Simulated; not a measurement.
Gas-phase electronic energies from the program, PBE0-D4/def2-TZVP geometries. CBS: MP2 limit from def2 TZ/QZ plus the TZ coupled-cluster correction, frozen cores. This one scheme is used for every species. DFT in def2-TZVPP. Each species was taken in one conformer, which may not be the lowest.

Consider the ligand exchange at the Si–C bond: `N[SiH2]CBCl` + `BO` → `BO[SiH2]N` + `CBCl`.

`N[SiH2]CBCl`:

Z-matrix (Å, degrees):
```
Si
C 1 1.890
N 1 1.718 2 109.4
H 1 1.492 2 107.2 3 126.2
H 1 1.486 2 110.0 3 -116.7
B 2 1.530 1 109.4 3 -60.9
H 2 1.094 1 104.7 3 59.7
H 2 1.094 1 105.3 3 176.7
H 3 1.007 1 120.9 2 58.4
H 3 1.007 1 119.4 2 -157.3
Cl 6 1.756 2 121.1 1 -92.0
H 6 1.195 2 123.2 1 84.0
```

`BO`:

Z-matrix (Å, degrees):
```
B
O 1 1.348
H 1 1.196 2 116.8
H 1 1.202 2 120.7 3 -180.0
H 2 0.961 1 113.5 3 180.0
```

`BO[SiH2]N`:

Z-matrix (Å, degrees):
```
Si
O 1 1.666
N 1 1.699 2 114.2
H 1 1.483 2 107.5 3 -120.2
H 1 1.479 2 105.2 3 118.4
B 2 1.344 1 132.0 3 114.0
H 3 1.006 1 121.7 2 -78.6
H 3 1.006 1 121.7 2 74.7
H 6 1.205 2 120.2 1 0.3
H 6 1.200 2 118.3 1 -179.6
```

`CBCl`:

Cartesian coordinates in Å:
```
C 0.514 0.061 0.501
B -0.577 -0.176 -0.571
Cl -1.390 1.155 -1.367
H 0.750 1.108 0.693
H 1.430 -0.469 0.213
H 0.198 -0.411 1.439
H -0.925 -1.268 -0.908
```

| level | ΔE (kcal/mol) |
| --- | --- |
| PBE-D4 | -18.0 |
| SCS-MP2/def2-TZVPP | -22.2 |

Q: What does CCSD(T)/CBS give? (An estimate is asked.)

A: the program gave: -21.3 kcal/mol. The listed levels differ from it by 3.3, -0.9 kcal/mol.

Largest T1 diagnostic among the species: 0.014.

In def2-TZVPP, CCSD(T) changes the Hartree–Fock value by +6.2 kcal/mol (the triples alone add +0.9 kcal/mol) and MP2 changes it by +6.4 kcal/mol. From PBE to PBE0 (25 % exact exchange), in def2-TZVPP and without D4, ΔE moves by −1.0 kcal/mol. The D4 term adds +1.5 kcal/mol with B3LYP and +0.9 kcal/mol with PBE0; it sums over pairs of atoms, weighted by their polarisabilities, and B3LYP, whose exchange is more repulsive, gets the larger term.

B3LYP here is the variant with VWN-RPA as its local correlation; programs differ in this.

CCSD(T)/CBS has its own doubt, a few kJ/mol and more with outer-core shells, so smaller differences from it don't rank the levels.

Wall times of runs on species here (5 to 12 atoms): PBE-D4/def2-TZVPP single point (4 runs), 0.75 to 2.7 s each on 2 to 4 threads; PBE0-D4/def2-TZVPP single point (4 runs), 0.65 to 2.8 s each on 2 to 4 threads; PBE0-D4/def2-TZVP relaxation (4 runs), 3.9 to 32 s each on 2 to 4 threads; CCSD(T)/def2-TZVPP single point (4 runs), 2.5 to 99 s each on 2 to 4 threads; PBE0-D4/def2-TZVP vibrational analysis (3 runs), 13 s to 1.9 min each on 2 threads. They ran on Arm Neoverse V2 or Intel Xeon Platinum 8488C (where recorded). Some hosts were shared, and the program was a development build.
